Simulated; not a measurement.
Input:
A basis named .json is the Basis Set Exchange file of that set.

Input:
```yaml
crystal:
  periodic: [false, false, false]
  atoms:
    - {symbol: Si, position_ang: [0.15048973, 0.05647721, 0.00054256]}
    - {symbol: O, position_ang: [-0.12839536, 1.58068075, -0.01961932]}
    - {symbol: O, position_ang: [1.40525273, -0.83930368, 0.02113934]}
    - {symbol: O, position_ang: [-1.29020102, -0.81922526, -0.00071148]}
    - {symbol: H, position_ang: [-2.00010701, -0.16789537, -0.01406420]}
basis:
  gaussian:
    orbitals: aug-cc-pV_T+d_Z.json
    fitting: {mean_field: def2-universal-jkfit, correlation: aug-cc-pVTZ-RIFIT.json}
total_charge: -1
magnetization: {spin_polarized: false}
correlation: {method: mp2, electrons: outside_noble_gas}
```

Task: Which total energy does the run end on?

Result: -515.22908 Eh (RI-MP2/aug-cc-pV(T+d)Z). The basis has 216 functions.

It need not be the lowest isomer of its formula. Whether it binds its extra electron was not tested at this geometry.
